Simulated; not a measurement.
A set of 12 reactions (group exchange), with CCSD(T)/CBS values in kJ/mol:

| reaction | ΔE |
| --- | --- |
| `[SiH3][GeH2][SiH3]` + `C=CCO` → `C=CC[SiH3]` + `[OH][GeH2][SiH3]` | -72.4 |
| `[CH3][Sn]([F])([F])[SH]` + `C1=CN1` → `[CH3][SnH]([F])[SH]` + `FC1=CN1` | 164.4 |
| `CC(O)(O)[TeH]` + `[SiH3][SeH]` → `[SeH][SiH2][TeH]` + `CC(O)O` | -109.6 |
| `[SiH3]C(Cl)[TeH]` + `C=NCF` → `C=NC[TeH]` + `FC([SiH3])Cl` | 33.5 |
| `B[Se][AlH][CH3]` + `C#C[SiH2]O` → `C#C[SiH](O)[AlH][CH3]` + `B[SeH]` | 138.9 |
| `C[N](C)[Ge]([F])([F])[F]` + `C#C` → `C#[C][Ge]([F])([F])[F]` + `CNC` | 15.5 |
| `C=NC[SeH]` + `N=COCF` → `N=COC[SeH]` + `C=NCF` | -7.0 |
| `NC(N)S` + `[SiH3]Cl` → `NC(S)[SiH2]Cl` + NH₃ | -45.3 |
| `CCB[SeH]` + `[OH][AlH2]` → `[OH][AlH][BH][SeH]` + `CC` | 8.2 |
| `CC(C)(C)I` + `[CH3][SnH2][AlH2]` → `[CH3][SnH]([CH3])[AlH2]` + `CC(C)I` | -15.5 |
| `CC(O)(O)[TeH]` + `[NH2][GeH]([OH])[SH]` → `[NH2][GeH]([SH])[TeH]` + `CC(O)(O)O` | -43.5 |
| `BN(C=C)[SiH2][SiH3]` + `F[SiH](F)F` → `C=C[Si](F)(F)F` + `BN[SiH2][SiH3]` | -51.4 |

Calculated with an electronic-structure code (gas phase, PBE0-D4/def2-TZVP geometries, no zero-point term in ΔE). CBS: MP2 limit from def2 TZ/QZ plus the TZ coupled-cluster correction, frozen cores. This one scheme is used for every species. Functionals use def2-TZVPP. B3LYP here is the variant with VWN-RPA as its local correlation; programs differ in this. def2 core potentials past Kr. For Ge, I, Se, Sn, Te outer-core shells are correlated without core-valence functions, which leaves a few kJ/mol of doubt a bond. Scalar relativity is left out up to krypton. Each species was taken in one conformer, which may not be the lowest. Close contacts that the SMILES don't draw, and that count in the energies: H···Al 1.94 Å in `B[Se][AlH][CH3]`.

Question: Give the mean, mean absolute and largest difference (level minus CCSD(T)/CBS, kJ/mol) for: PBE-D4, r2SCAN-D4, B3LYP-D4, ωB97X-V, PBE, r2SCAN, B3LYP, MP2/def2-TZVPP, SCS-MP2/def2-TZVPP, CCSD/def2-TZVPP, HF/def2-QZVPP, MP2/def2-QZVPP, SCS-MP2/def2-QZVPP, MP2/CBS(def2). (An estimate is asked.)

Answer: The calculation gave: 
| level | mean | mean absolute | largest |
| --- | --- | --- | --- |
| PBE-D4 | -3.3 | 7.9 | -25.6 |
| r2SCAN-D4 | -1.7 | 4.1 | -16.7 |
| B3LYP-D4 | -2.3 | 4.7 | -16.7 |
| ωB97X-V | -2.3 | 5.0 | -12.9 |
| PBE | -4.7 | 8.7 | -26.1 |
| r2SCAN | -2.0 | 4.5 | -16.9 |
| B3LYP | -4.5 | 7.4 | -18.5 |
| MP2/def2-TZVPP | 0.8 | 4.1 | -11.0 |
| SCS-MP2/def2-TZVPP | 0.2 | 3.8 | -10.7 |
| CCSD/def2-TZVPP | -1.9 | 4.1 | -10.4 |
| HF/def2-QZVPP | -4.4 | 11.1 | 22.2 |
| MP2/def2-QZVPP | 1.5 | 4.3 | -11.2 |
| SCS-MP2/def2-QZVPP | 0.8 | 3.3 | -11.5 |
| MP2/CBS(def2) | 1.7 | 4.8 | 13.3 |

The largest T1 diagnostic in the set is 0.014, for `[OH][AlH][BH][SeH]` (customary mark 0.02).

CCSD(T)/CBS is a level of theory with its own doubt, and the functionals carry their triple-zeta basis error, so these figures describe this set and don't rank the functionals.

Wall-clock times of runs on species here (4 to 16 atoms): PBE-D4/def2-TZVPP single point (46 runs), 0.4 to 13 s each on 2 to 4 threads, plus one NVIDIA H100 GPU for 3 of the runs; B3LYP-D4/def2-TZVPP single point (46 runs), 0.45 to 14 s each on 2 to 4 threads, plus one NVIDIA H100 GPU for 3 of the runs; wB97X-V/def2-TZVPP single point (46 runs), 0.85 to 14 s each on 2 to 4 threads, plus one NVIDIA H100 GPU for 3 of the runs; MP2/def2-QZVPP single point (40 runs), 4.4 to 34 s each on 2 to 4 threads, plus one NVIDIA H100 GPU for 3 of the runs; CCSD(T)/def2-QZVPP single point (6 runs), 10 s to 4.8 min each on 2 threads; PBE0-D4/def2-TZVP vibrational analysis (38 runs), 6 s to 3.3 min each on 2 to 4 threads, plus one NVIDIA H100 GPU for 3 of the runs. They ran on various AMD EPYC, Arm Neoverse and Intel Xeon processors (where recorded). Some hosts and some GPUs were shared, so the times are rough. The program was a development build.
